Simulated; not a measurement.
All-electron atom: Sg in [Rn] 5f14 6d4 7s2 (the NIST ground configuration).

Method: Dirac Kohn-Sham, PBE, spin-unpolarised, spherical densities, finite nucleus; open shells fill j = l - 1/2 first; Fermi nuclear charge, rms radius 5.97 fm (estimated from 0.836 A^(1/3) + 0.57 fm); computed with a radial shooting solver on a logarithmic mesh with Libxc functionals.

Energy parts (eV):
part                       energy
total                 -1108746.89
kinetic                1495471.72
electron-nucleus      -2990174.52
Hartree                 403068.81
exchange-correlation    -17112.90

Orbitals (lengths in bohr, moments of r in powers of bohr; r(max) is where P^2 peaks):
| orbital | occ. | eigenvalue (eV) | r(max) | <1/r> | <r^4> |
|---|---|---|---|---|---|
| 1s1/2 | 2 | -165114.9 | 0.006081 | 162.6 | 8.828e-08 |
| 2s1/2 | 2 | -32670.11 | 0.03845 | 42.71 | 0.00001101 |
| 2p1/2 | 2 | -31739.27 | 0.02596 | 42.99 | 5.923e-06 |
| 2p3/2 | 4 | -23768.58 | 0.03692 | 26.91 | 0.00001509 |
| 3s1/2 | 2 | -8607.007 | 0.1098 | 15.19 | 0.0003930 |
| 3p1/2 | 2 | -8161.577 | 0.1004 | 15.16 | 0.0003217 |
| 3p3/2 | 4 | -6258.955 | 0.1218 | 10.88 | 0.0006321 |
| 3d3/2 | 4 | -5560.697 | 0.09254 | 10.79 | 0.0003853 |
| 3d5/2 | 6 | -5213.847 | 0.09793 | 10.07 | 0.0004606 |
| 4s1/2 | 2 | -2372.459 | 0.2432 | 6.495 | 0.007492 |
| 4p1/2 | 2 | -2159.298 | 0.2377 | 6.403 | 0.007322 |
| 4p3/2 | 4 | -1629.544 | 0.2774 | 4.944 | 0.01318 |
| 4d3/2 | 4 | -1295.808 | 0.2636 | 4.774 | 0.01279 |
| 4d5/2 | 6 | -1205.506 | 0.2741 | 4.522 | 0.01483 |
| 4f5/2 | 6 | -766.1495 | 0.2262 | 4.298 | 0.01285 |
| 4f7/2 | 8 | -740.2384 | 0.2307 | 4.203 | 0.01377 |
| 5s1/2 | 2 | -573.6808 | 0.4890 | 2.978 | 0.1150 |
| 5p1/2 | 2 | -481.8648 | 0.4958 | 2.871 | 0.1288 |
| 5p3/2 | 4 | -337.5146 | 0.5726 | 2.304 | 0.2343 |
| 5d3/2 | 4 | -203.5110 | 0.5984 | 2.091 | 0.3350 |
| 5d5/2 | 6 | -182.5337 | 0.6214 | 1.987 | 0.3955 |
| 5f5/2 | 6 | -30.1923 | 0.6977 | 1.540 | 1.404 |
| 5f7/2 | 8 | -26.4987 | 0.7123 | 1.496 | 1.606 |
| 6s1/2 | 2 | -88.7359 | 1.001 | 1.266 | 2.470 |
| 6p1/2 | 2 | -59.0339 | 1.068 | 1.145 | 3.670 |
| 6p3/2 | 4 | -34.1264 | 1.279 | 0.8958 | 8.534 |
| 6d3/2 | 4 | -3.9955 | 1.689 | 0.5739 | 82.77 |
| 6d5/2 | 0 | -2.6899 | 1.820 | 0.5170 | 140.4 |
| 7s1/2 | 2 | -6.5245 | 2.561 | 0.4166 | 177.1 |

The highest occupied level is 6d3/2 at -3.995 eV. The electron density at the nucleus is 2.053e+07 e/bohr^3. The density falls to 0.001 e/bohr^3 at r = 4.79 bohr. For comparison, the ionisation energy in NIST's Atomic Spectra Database is 7.8 eV (semi-empirical). In exact Kohn-Sham theory the highest level is minus the ionisation energy, but local and semilocal functionals leave it too shallow, through self-interaction and a potential that decays too fast; potentials with the right tail come closer.

Beside tabulated values, note that spin-unpolarised runs miss the spin-polarisation part of the exchange energy of open shells.

Timing: the run behind this took 0.27 s of wall time on one thread (processor not recorded).
